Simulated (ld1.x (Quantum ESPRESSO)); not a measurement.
# Pseudopotential generation for Pb (Z = 82): PAW, LDA (PZ), scalar-relativistic.

| Quantity | Value |
| --- | --- |
| Element | lead (Pb) |
| Generator | ld1.x (Quantum ESPRESSO) 7.5 |
| Type | PAW |
| Functional | LDA (PZ) |
| Relativity | scalar-relativistic |
| Frozen core | [Xe] 4f14 |
| Valence charge | 14 |
| Reference configuration | 5d10 6s2 6p0.5 (charge +1.5) |
| Partial waves | 6s (bound): rcut 1.75, rcutus 1.85 bohr; 6s channel at 1.7 Ry: rcut 1.75, rcutus 1.85 bohr; 6p (bound): rcut 1.80, rcutus 1.95 bohr; 6p channel at -0.65 Ry: rcut 1.80, rcutus 1.95 bohr; 5d (bound): rcut 2.00, rcutus 2.25 bohr; 5d channel at 1.2 Ry: rcut 2.00, rcutus 2.25 bohr |
| Local potential | all-electron potential smoothed inside 1.55 bohr (lloc = -1) |
| Core correction | Bessel-smoothed model core, default radius (core density twice the valence density) |
| Augmentation charge | GAUSS, radius 1.90 bohr |

All-electron outer shells of the reference configuration (LDA (PZ), scalar-relativistic, ld1.x):

```json
{"shell": "5p", "level (eV)": "-98.15", "outermost node (bohr)": "0.49", "outermost maximum (bohr)": "0.88"}
{"shell": "5d", "level (eV)": "-33.41", "outermost node (bohr)": "0.52", "outermost maximum (bohr)": "1.07"}
{"shell": "6s", "level (eV)": "-23.64", "outermost node (bohr)": "1.01", "outermost maximum (bohr)": "1.93"}
{"shell": "6p", "level (eV)": "-13.74", "outermost node (bohr)": "1.18", "outermost maximum (bohr)": "2.44"}
```

Is a potential produced?

No. ld1.x (Quantum ESPRESSO) 7.5 stopped with "run_pseudo: Errors in PS-KS equation": the pseudo-atom solver did not find the valence states with the expected number of nodes, which is the usual sign of a ghost state. Before that it printed "Warning: n=2, l=1 expected 0 nodes, found 1".

The run behind this lasted 0.87 s of wall time on one thread (processor not recorded).
